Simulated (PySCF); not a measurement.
# Telling isomers of C6H9ClOSi2 apart by NMR

- structure optimised with GFN2-xTB
- σ from GIAO-PBE0/pcSseg-1
- program: PySCF 2.14
- a single conformation, fast rotation and ring inversion assumed for equivalent nuclei, non-relativistic Hamiltonian, gas phase

References, each an isolated molecule treated in the same way: 1H (31.72 ppm), 13C (186.93 ppm) against TMS. Where no couplings were computed, multiplicities follow the n + 1 count of equivalent neighbours, and m marks all less simple cases (inequivalent or close neighbours, rings, F or P nearby). Shifts are as computed. Against solution values, carbons near 30 ppm lie about +3 ppm off and those near 130 ppm about +5 ppm; carbons on Cl a further +6 ppm. Of 1309 compounds with measured shifts, 239 miss one by over three times the rms of a fit or turn the order of signals round; such compounds aren't used in these exercises. Carbons bonded to Cl come out too deshielded.

(1) Tabulate the signals of `C=C[Si@H](Cl)[SiH2]c1ccco1`, `[SiH3]OC1=CC=C[SiH2]/C1=C/Cl`, `[SiH3]O[SiH2]C1=CC=C/C1=C\Cl`, `CC(=O)C#C[C@@H]1[SiH2][C@H]1[SiH2]Cl` and their relative energies.

(2) What is the quickest way to tell [SiH3]OC1=CC=C[SiH2]/C1=C/Cl from [SiH3]O[SiH2]C1=CC=C/C1=C\Cl?

(3) What is the quickest way to tell C=C[Si@H](Cl)[SiH2]c1ccco1 from CC(=O)C#C[C@@H]1[SiH2][C@H]1[SiH2]Cl?

(4) What is the quickest way to tell [SiH3]OC1=CC=C[SiH2]/C1=C/Cl from CC(=O)C#C[C@@H]1[SiH2][C@H]1[SiH2]Cl?

Answers

(1) 
| SMILES | carbon types | δC | δH | E rel. (kcal/mol) |
| --- | --- | --- | --- | --- |
| C=C[Si@H](Cl)[SiH2]c1ccco1 | 1×C 4×CH 1×CH2 | 153.2, 150.3, 146.5, 143.3, 131.0, 117.7 | 7.78 (m, 1H), 7.17 (m, 1H), 6.85 (m, 1H), 6.79 (m, 1H), 6.51 (m, 1H), 6.15 (m, 1H), 5.79 (m, 1H), 4.79 (m, 1H), 4.64 (m, 1H) | 9.0 |
| [SiH3]OC1=CC=C[SiH2]/C1=C/Cl | 2×C 4×CH | 160.7, 151.4, 144.6, 131.5, 119.8, 118.1 | 6.94 (m, 1H), 6.53 (s, 1H), 5.62 (m, 1H), 5.49 (d, 1H), 5.09 (m, 2H), 5.02 (s, 3H) | 33.7 |
| [SiH3]O[SiH2]C1=CC=C/C1=C\Cl | 2×C 4×CH | 157.3, 150.8, 147.5, 140.7, 135.2, 131.6 | 7.42 (s, 1H), 7.18 (d, 1H), 6.89 (m, 1H), 6.79 (m, 1H), 5.51 (s, 2H), 5.09 (s, 3H) | 0.0 |
| CC(=O)C#C[C@@H]1[SiH2][C@H]1[SiH2]Cl | 3×C 2×CH 1×CH3 | 186.7, 106.6, 84.3, 36.0, 9.5, 1.5 | 5.51 (m, 1H), 5.34 (m, 1H), 3.23 (m, 1H), 3.12 (m, 1H), 2.28 (s, 3H), 1.86 (m, 1H), 0.53 (m, 1H) | 43.9 |

Energies are electronic energies at PBE0/pcSseg-1 on these geometries, without zero-point or thermal terms, each for the one conformer computed, which needn't be the lowest.

(2) Both give the same number of carbon signals, with the same numbers of each carbon type, so the positions decide. The first has an alkene CH at 118.1 ppm, the second an alkene CH at 131.6 ppm. Their most deshielded carbons lie at 160.7 and 157.3 ppm. In the proton spectra the most deshielded non-exchanging signals are 6.94 (m, 1H) and 7.42 (s, 1H).

(3) Both give the same number of carbon signals, but DEPT or the intensities differ. The first has an aromatic CH next to the ring oxygen at 153.2 ppm, the second an alkyne carbon (C) at 84.3 ppm. Their most deshielded carbons lie at 153.2 and 186.7 ppm. In the proton spectra the most deshielded non-exchanging signals are 7.78 (m, 1H) and 5.51 (m, 1H).

(4) Both give the same number of carbon signals, but DEPT or the intensities differ. The first has an alkene CH at 151.4 ppm, the second a methyl carbon α to a carbonyl (CH3) at 36.0 ppm. Their most deshielded carbons lie at 160.7 and 186.7 ppm. In the proton spectra the most deshielded non-exchanging signals are 6.94 (m, 1H) and 5.51 (m, 1H).

Time and hardware: 4 timed runs behind this (PBE0/pcSseg-1 NMR shielding; inputs of 19 atoms) took 72 s to 2.1 min of wall time each, on one thread of Arm Neoverse N1 or Arm Neoverse V1. The hosts were shared with other jobs, which can slow a run.
